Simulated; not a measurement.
Isolated molecules relaxed with PBE0-D4/def2-TZVP; ΔE leaves out vibrations. CCSD(T)/CBS is the MP2 limit (def2-TZVPP, def2-QZVPP) plus CCSD(T) − MP2 in def2-TZVPP, frozen cores. DFT in def2-TZVPP. Each species was taken in one conformer, which may not be the lowest.

`CB(N)[SiH3]` + `C[SiH2][SiH](O)O` → `CB(O)[SiH3]` + `C[SiH2][SiH](N)O`  (redistribution)

| species | ωB97X-V energy (Eh) |
| --- | --- |
| `CB(N)[SiH3]` | -412.03229 |
| `C[SiH2][SiH](O)O` | -772.40928 |
| `CB(O)[SiH3]` | -431.90500 |
| `C[SiH2][SiH](N)O` | -752.52181 |

Question: Work out ΔE.

Answer: ΔE = (-431.90500) + (-752.52181) − (-412.03229) − (-772.40928) = 0.01476 Eh = +38.8 kJ/mol. CCSD(T)/CBS gives +40.9 kJ/mol.

Largest T1 diagnostic among the species: 0.013.

Wall times of runs on species here: CCSD(T)/def2-TZVPP single point (4 runs), 2.7 s to 12 min each. They ran on 2 to 4 threads of various AMD EPYC, Arm Neoverse and Intel Xeon processors, plus one NVIDIA H100 GPU for one of the runs. Shared hosts and GPUs; development build.
